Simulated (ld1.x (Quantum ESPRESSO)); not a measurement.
Building the PAW potential for tungsten (LDA (PZ), scalar-relativistic).

The input file (ld1.x (Quantum ESPRESSO) 7.5):

```
&input
   title='W', zed=74., rel=1, dft='PZ', iswitch=3,
   config='[Xe] 4f14 5d4 6s2 6p0',
   nld=3, rlderiv=2.75, eminld=-8.0, emaxld=5.0, deld=0.04
 /
 &inputp
   pseudotype=3, lpaw=.true., tm=.true., lloc=-1, rcloc=2.25,
   nlcc=.true., new_core_ps=.true.,
   which_augfun='BESSEL', rmatch_augfun=1.40,
   file_pseudopw='W.UPF', file_wfcaegen='ae.wfc', file_wfcncgen='nc.wfc', file_beta='beta', file_chi='chi', file_wfcusgen='us.wfc'
 /
6
5S  1  0   2.00   0.00  1.35  1.40  0.0
6S  2  0   2.00   0.00  1.35  1.40  0.0
5P  2  1   6.00   0.00  1.65  2.10  0.0
6P  3  1   0.00   0.00  1.65  2.10  0.0
5D  3  2   4.00   0.00  2.05  2.55  0.0
5D  3  2   0.00   0.55  2.05  2.55  0.0
 &test
   configts(1)='5s2 5p6 5d4 6s2 6p0'
 /
```

Command:

```bash
ld1.x < W.in > W.out
```

Output (shortened: banner, matrices, multipoles, cross overlaps and the repeated all-electron block are left out):

```
Program LD1 v.7.5
     --------------------------- All-electron run ----------------------------

     W
     scalar relativistic calculation

     atomic number is 74.00
     dft =PZ   lsd =0 sic =0 latt =0  beta=0.20 tr2=1.0E-14
     Exchange-correlation= PZ
                           (   1   1   0   0   0   0   0)
     mesh =1273 r(mesh) =  99.08072 a.u. xmin = -7.00 dx = 0.01250
     1 Ry =  13.60569312 eV, c = 137.03599908

     n l     nl                  e(Ry)          e(Ha)          e(eV)
     1 0     1S 1( 2.00)     -5103.7257     -2551.8628    -69439.7251
     2 0     2S 1( 2.00)      -880.9797      -440.4898    -11986.3390
     2 1     2P 1( 6.00)      -770.7248      -385.3624    -10486.2445
     3 0     3S 1( 2.00)      -202.8587      -101.4293     -2760.0326
     3 1     3P 1( 6.00)      -170.2147       -85.1074     -2315.8893
     4 0     4S 1( 2.00)       -41.7996       -20.8998      -568.7123
     4 1     4P 1( 6.00)       -31.0875       -15.5438      -422.9670
     3 2     3D 1(10.00)      -132.6107       -66.3054     -1804.2608
     5 0     5S 1( 2.00)        -5.8281        -2.9140       -79.2949
     5 1     5P 1( 6.00)        -3.1886        -1.5943       -43.3826
     4 2     4D 1(10.00)       -17.5117        -8.7559      -238.2588
     4 3     4F 1(14.00)        -2.4596        -1.2298       -33.4646
     5 2     5D 1( 4.00)        -0.3441        -0.1720        -4.6814
     6 0     6S 1( 2.00)        -0.4345        -0.2172        -5.9110
     6 1     6P 1( 0.00)        -0.1079        -0.0539        -1.4678

     final scf error:  1.3E-15 reached in  31 iterations

     Etot =  -32266.202044 Ry,  -16133.101022 Ha, -439004.043261 eV

     Ekin =   35550.640204 Ry,   17775.320102 Ha,  483691.100938 eV
     Encl =  -79802.021003 Ry,  -39901.010501 Ha,-1085761.808360 eV
     Eh   =   12611.753273 Ry,    6305.876636 Ha,  171591.644772 eV
     Exc  =    -626.574518 Ry,    -313.287259 Ha,   -8524.980612 eV

     normalization and overlap integrals

     s(1S/1S) =  1.000000  <r> =   0.0184  <r2> =    0.0005  r(max) =   0.0115
     s(2S/2S) =  1.000000  <r> =   0.0776  <r2> =    0.0071  r(max) =   0.0661
     s(2P/2P) =  1.000000  <r> =   0.0695  <r2> =    0.0059  r(max) =   0.0541
     s(3S/3S) =  1.000000  <r> =   0.2012  <r2> =    0.0463  r(max) =   0.1865
     s(3P/3P) =  1.000000  <r> =   0.2014  <r2> =    0.0470  r(max) =   0.1842
     s(4S/4S) =  1.000000  <r> =   0.4498  <r2> =    0.2284  r(max) =   0.4204
     s(4P/4P) =  1.000000  <r> =   0.4783  <r2> =    0.2603  r(max) =   0.4419
     s(3D/3D) =  1.000000  <r> =   0.1824  <r2> =    0.0390  r(max) =   0.1490
     s(5S/5S) =  1.000000  <r> =   1.0662  <r2> =    1.2782  r(max) =   0.9593
     s(5P/5P) =  1.000000  <r> =   1.2492  <r2> =    1.7720  r(max) =   1.0870
     s(4D/4D) =  1.000000  <r> =   0.5116  <r2> =    0.3034  r(max) =   0.4531
     s(4F/4F) =  1.000000  <r> =   0.6077  <r2> =    0.4644  r(max) =   0.4257
     s(5D/5D) =  1.000000  <r> =   2.0698  <r2> =    5.2487  r(max) =   1.5045
     s(6S/6S) =  1.000000  <r> =   3.1576  <r2> =   11.3874  r(max) =   2.6404
     s(6P/6P) =  1.000000  <r> =   4.7079  <r2> =   25.9458  r(max) =   3.7469

     ------------------------ End of All-electron run ------------------------

     --------------------- Generating PAW atomic setup --------------------

      Generating local potential from pseudized AE potential:
      Matching radius rcloc =   2.2500

      Local pseudo, rcloc= 2.273 Estimated cut-off energy=     4.83 Ry

      Computing core charge for nlcc:

       r > 0.85 : true rho core
      Core charge pseudized with two Bessel functions
      Integrated core pseudo-charge :  29.01
      Wfc-us  5S rcutus= 1.413  Estimated cut-off energy=    26.20 Ry
      Wfc-us  6S rcutus= 1.413  Estimated cut-off energy=    47.31 Ry
      Wfc-us  5P rcutus= 2.108  Estimated cut-off energy=    19.48 Ry
      Wfc-us  6P rcutus= 2.108  Estimated cut-off energy=    36.32 Ry
      Wfc-us  5D rcutus= 2.575  Estimated cut-off energy=    17.56 Ry
      Wfc-us  5D rcutus= 2.575  Estimated cut-off energy=    28.08 Ry

     Required augmentation: BESSEL   radius:    1.400000
     Suggested rho cutoff for augmentation:  49.71 Ry

     Estimated PAW energy = -740.587931 Ryd

     ------------------- End of pseudopotential generation -------------------

     Computing logarithmic derivative in   2.75855
     Computing logarithmic derivative in   2.75855
     Computing the partial wave expansion
     R is outside the sphere for l=    0 j= 0.00
     R is outside the sphere for l=    0 j= 0.00
     R is outside the sphere for l=    1 j= 0.00
     R is outside the sphere for l=    1 j= 0.00
     R is outside the sphere for l=    2 j= 0.00
     R is outside the sphere for l=    2 j= 0.00

     ---------------------- Testing the pseudopotential ----------------------

     W
     scalar relativistic calculation

     atomic number is 74.00   valence charge is 14.00
     dft = SLA  PZ   NOGX NOGC   lsd =0 sic =0 latt =0  beta=0.20 tr2=1.0E-14
     mesh =1273 r(mesh) =  99.08072 xmin = -7.00 dx = 0.01250

     n l     nl             e AE (Ry)        e PS (Ry)    De AE-PS (Ry)
     1 0     5S   1( 2.00)       -5.82807       -5.82842        0.00035
     2 1     5P   1( 6.00)       -3.18856       -3.18873        0.00017
     3 2     5D   1( 4.00)       -0.34408       -0.34418        0.00010
     2 0     6S   1( 2.00)       -0.43445       -0.43447        0.00001
     3 1     6P   1( 0.00)       -0.10788       -0.10785       -0.00003

     eps = 6.9E-15  iter = 14

     Etot =  -32266.202044 Ry,  -16133.101022 Ha, -439004.043261 eV
     Etotps =  -740.587928 Ry,    -370.293964 Ha,  -10076.212079 eV

     Ekin =     258.257401 Ry,     129.128700 Ha,    3513.770943 eV
     Encl =    -479.864057 Ry,    -239.932029 Ha,   -6528.883103 eV
     Ehrt =     107.591815 Ry,      53.795907 Ha,    1463.861214 eV
     Ecxc =    -626.573086 Ry,    -313.286543 Ha,   -8524.961133 eV
     (Ecc =    -106.878706 Ry,     -53.439353 Ha,   -1454.158871 eV)

     ---------------------- End of pseudopotential test ----------------------
```

Generation and configuration tests took about 4 s on one core of a shared server CPU.

Transferability test of the new file with ld1.x, input:

```
&input
   title='W', zed=74., rel=1, dft='PZ', iswitch=2,
   config='[Xe] 4f14 5d4 6s2 6p0'
 /
 &test
   file_pseudo='W.UPF', nconf=10,
   configts(1)='5s2 5p6 5d4 6s2 6p0',
   configts(2)='5s2 5p6 5d4 6s1 6p0',
   configts(3)='5s2 5p6 5d4 6s0 6p0',
   configts(4)='5s2 5p6 5d3 6s0 6p0',
   configts(5)='5s2 5p6 5d3 6s2 6p1',
   configts(6)='5s2 5p6 5d3 6s2 6p0',
   configts(7)='5s2 5p6 5d5 6s1 6p0',
   configts(8)='5s2 5p6 5d2 6s0 6p0',
   configts(9)='5s2 5p6 5d4 6s2 6p0', lsdts(9)=1,
   configts(10)='5s2 5p6 5d4 6s1 6p0', lsdts(10)=1
 /
```

```bash
ld1.x < W.test.in > W.test.out
```

Pseudopotential blocks of its output, shortened (energy terms left out; the distinct warnings before each block abridged to one line each):

```
     ---------------------- Testing the pseudopotential ----------------------

     n l     nl             e AE (Ry)        e PS (Ry)    De AE-PS (Ry)
     1 0     5S   1( 2.00)       -5.82807       -5.82842        0.00035
     2 1     5P   1( 6.00)       -3.18856       -3.18873        0.00017
     3 2     5D   1( 4.00)       -0.34408       -0.34418        0.00010
     2 0     6S   1( 2.00)       -0.43445       -0.43447        0.00001
     3 1     6P   1( 0.00)       -0.10788       -0.10785       -0.00003

     eps = 6.9E-15  iter = 14

     Etot =  -32266.202045 Ry,  -16133.101022 Ha, -439004.043264 eV
     Etotps =  -740.587928 Ry,    -370.293964 Ha,  -10076.212079 eV

     ---------------------- End of pseudopotential test ----------------------

          ---------------------- Testing the pseudopotential ----------------------

     n l     nl             e AE (Ry)        e PS (Ry)    De AE-PS (Ry)
     1 0     5S   1( 2.00)       -6.38446       -6.37965       -0.00481
     2 1     5P   1( 6.00)       -3.74575       -3.74339       -0.00236
     3 2     5D   1( 4.00)       -0.88178       -0.88062       -0.00116
     2 0     6S   1( 1.00)       -0.91774       -0.91745       -0.00029
     3 1     6P   1( 0.00)       -0.51435       -0.51506        0.00071

     eps = 5.1E-15  iter = 17

     Etot =  -32265.530750 Ry,  -16132.765375 Ha, -438994.909832 eV
     Etotps =  -739.916504 Ry,    -369.958252 Ha,  -10067.076890 eV
     dEtot_ae =       0.671295 Ry
     dEtot_ps =       0.671424 Ry,   Delta E=      -0.000129 Ry

     ---------------------- End of pseudopotential test ----------------------

          ---------------------- Testing the pseudopotential ----------------------

     n l     nl             e AE (Ry)        e PS (Ry)    De AE-PS (Ry)
     1 0     5S   1( 2.00)       -7.01927       -7.00938       -0.00990  !
     2 1     5P   1( 6.00)       -4.37943       -4.37500       -0.00443
     3 2     5D   1( 4.00)       -1.48452       -1.48238       -0.00214
     2 0     6S   1( 0.00)       -1.44383       -1.44353       -0.00030
     3 1     6P   1( 0.00)       -0.96813       -0.97073        0.00260

     eps = 4.9E-16  iter = 17

     Etot =  -32264.352829 Ry,  -16132.176414 Ha, -438978.883401 eV
     Etotps =  -738.738641 Ry,    -369.369320 Ha,  -10051.051242 eV
     dEtot_ae =       1.849216 Ry
     dEtot_ps =       1.849287 Ry,   Delta E=      -0.000072 Ry

     ---------------------- End of pseudopotential test ----------------------

          Warning: n=1, l=0 expected 0 nodes, found 1
     ---------------------- Testing the pseudopotential ----------------------

     n l     nl             e AE (Ry)        e PS (Ry)    De AE-PS (Ry)
     1 0     5S   1( 2.00)       -7.96008       -7.92546       -0.03462  !
     2 1     5P   1( 6.00)       -5.30034       -5.28354       -0.01680  !
     3 2     5D   1( 3.00)       -2.31051       -2.30012       -0.01039  !
     2 0     6S   1( 0.00)       -2.10629       -2.11406        0.00777  !
     3 1     6P   1( 0.00)       -1.53902       -1.55574        0.01671  !

     eps = 7.0E-15  iter = 22

     Etot =  -32262.463559 Ry,  -16131.231779 Ha, -438953.178571 eV
     Etotps =  -736.854819 Ry,    -368.427409 Ha,  -10025.420538 eV
     dEtot_ae =       3.738486 Ry
     dEtot_ps =       3.733109 Ry,   Delta E=       0.005377 Ry

     ---------------------- End of pseudopotential test ----------------------

          ---------------------- Testing the pseudopotential ----------------------

     n l     nl             e AE (Ry)        e PS (Ry)    De AE-PS (Ry)
     1 0     5S   1( 2.00)       -6.11738       -6.05321       -0.06416  !
     2 1     5P   1( 6.00)       -3.46538       -3.42857       -0.03681  !
     3 2     5D   1( 3.00)       -0.55461       -0.53205       -0.02256  !
     2 0     6S   1( 2.00)       -0.55876       -0.55296       -0.00580  !
     3 1     6P   1( 1.00)       -0.18407       -0.18801        0.00394

     eps = 4.8E-15  iter = 24

     Etot =  -32265.900636 Ry,  -16132.950318 Ha, -438999.942396 eV
     Etotps =  -740.296960 Ry,    -370.148480 Ha,  -10072.253259 eV
     dEtot_ae =       0.301408 Ry
     dEtot_ps =       0.290968 Ry,   Delta E=       0.010440 Ry

     ---------------------- End of pseudopotential test ----------------------

          ---------------------- Testing the pseudopotential ----------------------

     n l     nl             e AE (Ry)        e PS (Ry)    De AE-PS (Ry)
     1 0     5S   1( 2.00)       -6.58041       -6.54053       -0.03987  !
     2 1     5P   1( 6.00)       -3.92859       -3.90642       -0.02218  !
     3 2     5D   1( 3.00)       -1.01056       -0.99661       -0.01395  !
     2 0     6S   1( 2.00)       -0.98434       -0.98191       -0.00243
     3 1     6P   1( 0.00)       -0.55555       -0.56087        0.00532  !

     eps = 5.2E-15  iter = 17

     Etot =  -32265.536191 Ry,  -16132.768095 Ha, -438994.983860 eV
     Etotps =  -739.927344 Ry,    -369.963672 Ha,  -10067.224377 eV
     dEtot_ae =       0.665854 Ry
     dEtot_ps =       0.660584 Ry,   Delta E=       0.005270 Ry

     ---------------------- End of pseudopotential test ----------------------

          ---------------------- Testing the pseudopotential ----------------------

     n l     nl             e AE (Ry)        e PS (Ry)    De AE-PS (Ry)
     1 0     5S   1( 2.00)       -5.68746       -5.69767        0.01021  !
     2 1     5P   1( 6.00)       -3.05710       -3.06072        0.00362
     3 2     5D   1( 5.00)       -0.25891       -0.26038        0.00147
     2 0     6S   1( 1.00)       -0.39477       -0.39525        0.00048
     3 1     6P   1( 0.00)       -0.09215       -0.09067       -0.00147

     eps = 5.1E-15  iter = 23

     Etot =  -32266.088221 Ry,  -16133.044110 Ha, -439002.494610 eV
     Etotps =  -740.474811 Ry,    -370.237405 Ha,  -10074.673042 eV
     dEtot_ae =       0.113824 Ry
     dEtot_ps =       0.113117 Ry,   Delta E=       0.000707 Ry

     ---------------------- End of pseudopotential test ----------------------

          ---------------------- Testing the pseudopotential ----------------------

     n l     nl             e AE (Ry)        e PS (Ry)    De AE-PS (Ry)
     1 0     5S   1( 2.00)       -9.00145       -8.93262       -0.06884  !
     2 1     5P   1( 6.00)       -6.31475       -6.27823       -0.03652  !
     3 2     5D   1( 2.00)       -3.22206       -3.19720       -0.02486  !
     2 0     6S   1( 0.00)       -2.82757       -2.87267        0.04509  !
     3 1     6P   1( 0.00)       -2.17222       -2.23045        0.05823  !

     eps = 7.9E-16  iter = 15

     Etot =  -32259.704305 Ry,  -16129.852152 Ha, -438915.637006 eV
     Etotps =  -734.112023 Ry,    -367.056012 Ha,   -9988.102904 eV
     dEtot_ae =       6.497740 Ry
     dEtot_ps =       6.475905 Ry,   Delta E=       0.021835 Ry

     ---------------------- End of pseudopotential test ----------------------

          ---------------------- Testing the pseudopotential ----------------------

     n l     nl             e AE (Ry)        e PS (Ry)    De AE-PS (Ry)
     1 0     5S   1( 1.00)       -5.85366       -5.85630        0.00264
     2 1     5P   1( 3.00)       -3.22803       -3.22873        0.00069
     3 2     5D   1( 4.00)       -0.39529       -0.39578        0.00049
     2 0     6S   1( 1.00)       -0.46860       -0.46888        0.00029
     3 1     6P   1( 0.00)       -0.12267       -0.12223       -0.00044
     1 0     5S   2( 1.00)       -5.75357       -5.75784        0.00427
     2 1     5P   2( 3.00)       -3.09942       -3.10210        0.00268
     3 2     5D   2( 0.00)       -0.25156       -0.25286        0.00130
     2 0     6S   2( 1.00)       -0.37729       -0.37747        0.00018
     3 1     6P   2( 0.00)       -0.08560       -0.08534       -0.00025

     eps = 5.7E-15  iter = 24

     Etot =  -32266.344182 Ry,  -16133.172091 Ha, -439005.977145 eV
     Etotps =  -740.729233 Ry,    -370.364616 Ha,  -10078.134631 eV
     dEtot_ae =      -0.142138 Ry
     dEtot_ps =      -0.141305 Ry,   Delta E=      -0.000833 Ry

     ---------------------- End of pseudopotential test ----------------------

          ---------------------- Testing the pseudopotential ----------------------

     n l     nl             e AE (Ry)        e PS (Ry)    De AE-PS (Ry)
     1 0     5S   1( 1.00)       -6.41317       -6.41311       -0.00006
     2 1     5P   1( 3.00)       -3.78957       -3.78916       -0.00041
     3 2     5D   1( 4.00)       -0.94520       -0.94531        0.00010
     2 0     6S   1( 1.00)       -0.97206       -0.97226        0.00020
     3 1     6P   1( 0.00)       -0.54869       -0.54869        0.00000
     1 0     5S   2( 1.00)       -6.30367       -6.30509        0.00142
     2 1     5P   2( 3.00)       -3.64582       -3.64771        0.00189
     3 2     5D   2( 0.00)       -0.74623       -0.74759        0.00136
     2 0     6S   2( 0.00)       -0.78270       -0.78349        0.00079
     3 1     6P   2( 0.00)       -0.41761       -0.41798        0.00037

     eps = 7.7E-15  iter = 26

     Etot =  -32265.757236 Ry,  -16132.878618 Ha, -438997.991329 eV
     Etotps =  -740.141783 Ry,    -370.070891 Ha,  -10070.141965 eV
     dEtot_ae =       0.444809 Ry
     dEtot_ps =       0.446145 Ry,   Delta E=      -0.001336 Ry

     ---------------------- End of pseudopotential test ----------------------
```
